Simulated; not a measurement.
Gas-phase electronic energies from the program, PBE0-D4/def2-TZVP geometries. CCSD(T)/CBS adds triple-zeta CCSD(T) − MP2 to the extrapolated MP2 energy (def2 sets, frozen cores). One conformer a species, not always the lowest.

`N=C([SiH3])CCl` + `[CH3][Al]([F])[SH]` → `[CH3][Al]([F])[S][SiH3]` + `N=CCCl`  (ligand exchange at the Si–C bond)

`N=C([SiH3])CCl`:

Z-matrix (Å, degrees):
```
Si
C 1 1.904
H 1 1.482 2 109.0
H 1 1.489 2 109.6 3 -119.7
H 1 1.482 2 109.0 3 120.9
C 2 1.505 1 118.1 3 121.7
N 2 1.264 1 115.4 3 -58.4
Cl 6 1.774 2 113.9 1 179.8
H 6 1.092 2 110.0 1 -59.5
H 6 1.092 2 110.0 1 58.9
H 7 1.027 2 111.0 1 -179.8
```

`[CH3][Al]([F])[SH]`:

Cartesian coordinates in Å:
```
C -0.564 -0.639 0.795
Al -0.035 0.154 -0.888
F -0.840 -0.234 -2.274
S 1.589 1.577 -1.168
H 0.067 -0.318 1.626
H -1.598 -0.375 1.033
H -0.518 -1.730 0.735
H 1.899 1.565 0.140
```

`[CH3][Al]([F])[S][SiH3]`:

Cartesian coordinates in Å:
```
C 0.439 0.803 -1.502
Al -0.128 -1.011 -1.143
F -0.263 -2.078 -2.393
S -0.634 -1.857 0.797
Si -0.321 -0.136 2.026
H -0.277 1.296 -2.166
H 1.403 0.799 -2.020
H 0.539 1.412 -0.602
H 1.088 0.331 1.963
H -0.642 -0.547 3.413
H -1.205 0.989 1.627
```

`N=CCCl`:

Cartesian coordinates in Å:
```
N -0.888 1.348 0.462
C -0.732 0.281 -0.183
C 0.452 -0.641 -0.204
Cl 1.783 -0.111 0.834
H -0.055 1.548 1.022
H -1.547 -0.061 -0.830
H 0.836 -0.726 -1.223
H 0.150 -1.639 0.123
```

| species | SCS-MP2/def2-TZVPP energy (Eh) |
| --- | --- |
| `N=C([SiH3])CCl` | -883.00575 |
| `[CH3][Al]([F])[SH]` | -779.98571 |
| `[CH3][Al]([F])[S][SiH3]` | -1070.24700 |
| `N=CCCl` | -592.77238 |

(1) Work out ΔE.

Largest T1 diagnostic among the species: 0.012.

Answers

(1) ΔE = (-1070.24700) + (-592.77238) − (-883.00575) − (-779.98571) = -0.02792 Eh = -73.3 kJ/mol. CCSD(T)/CBS gives -73.4 kJ/mol.

From PBE to PBE0 (25 % exact exchange), in def2-TZVPP and without D4, ΔE moves by −4.8 kJ/mol. In def2-TZVPP, CCSD(T) changes the Hartree–Fock value by +7.4 kJ/mol (the triples alone add +0.8 kJ/mol) and MP2 changes it by +3.3 kJ/mol.

Wall times of runs on species here (8 to 11 atoms): PBE0-D4/def2-TZVPP single point (4 runs), 2.3 to 3.2 s each on 2 to 4 threads; PBE0-D4/def2-TZVP relaxation (4 runs), 20 to 74 s each on 2 to 4 threads; PBE0-D4/def2-TZVP vibrational analysis (2 runs), 75 to 96 s each on 2 threads; CCSD(T)/def2-TZVPP single point (4 runs), 39 s to 2.5 min each on 2 to 4 threads. They ran on Arm Neoverse V1 or Arm Neoverse V2 (where recorded). Some hosts were shared, and the program was a development build.
